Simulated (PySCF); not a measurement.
Work out the structure from these simulated measurements.

Formula: C3H9GaO3.

| Item | Value |
| --- | --- |
| XPS | C1s 292.1 (×3), O1s 537.5 (×3) eV [ΔSCF SCAN, pcX-2 on the ionised atom, pcseg-1 elsewhere, spin-free X2C] |
| UV, first state | lowest singlet excitation: 5.55 eV (223 nm, f = 0.000 summed over 2 states within 0.01 eV) [TDDFT PBE0/def2-SVPD] |
| Rotational structure | rotational constants A, B, C: 1.889, 1.872, 0.957 GHz [PBE0-D3(BJ)/def2-SVP] |
| 13C NMR | chemical shifts (computed TMS as zero) by class: 57.8 (3 C) ppm [GIAO B3LYP/pcSseg-1 (pcSseg-2 on Ga)] |
| Triplet | lowest triplet excitation (Tamm–Dancoff): 5.26 eV [TDA PBE0/def2-SVPD] |
| UV, strongest line | among the 15 lowest singlet transitions: S7/S8 at 7.08 eV (175 nm, f = 0.254 summed over these states) [TDDFT PBE0/def2-SVPD] |

Gas-phase values; electronic properties from PySCF, density fitting. Levels stand in brackets. The structure is a single PBE0-D3(BJ)/def2-SVP conformer in the gas phase; no vibrational or solvent corrections. Relativistic effects, spin–orbit coupling among them, are left out (core-ionisation runs apart) although an element past zinc is present. NMR classes are plain means over equivalent atoms (diastereotopic ones count apart unless rotation or inversion swaps them), as if these changed places fast.

**Question.** Give a SMILES that accounts for the data.

**Answer.** 3 carbons fall into 1 class: carbon bonded to O and 3 H (57.8 ppm, 3 C). The core levels belong to: C1s 292.1 eV, carbon bonded to O and 3 H; O1s 537.5 eV, oxygen bonded to C and Ga. One atom of each topological class was ionised and stands for its class. No core level of Ga was computed. By its constants the optimised geometry is a nearly oblate symmetric top. Structure: Ga(OMe)3, `C[O][Ga]([O]C)[O]C`. The assignments are read from this structure; whether some other isomer fits the data as well wasn't checked.

Timing: 4 timed runs behind this (inputs of 16 atoms) took 36 s to 2.5 min of wall time each, on one thread of Arm Neoverse N1. Of these: B3LYP/pcSseg-1 Ga:pcSseg-2 NMR shielding, 54 s; TDDFT PBE0/def2-SVPD, 2.1 min; PBE0-D3(BJ)/def2-SVP geometry optimisation, 2.5 min. This isn't a like-for-like benchmark. The hosts were shared with other jobs, which can slow a run.
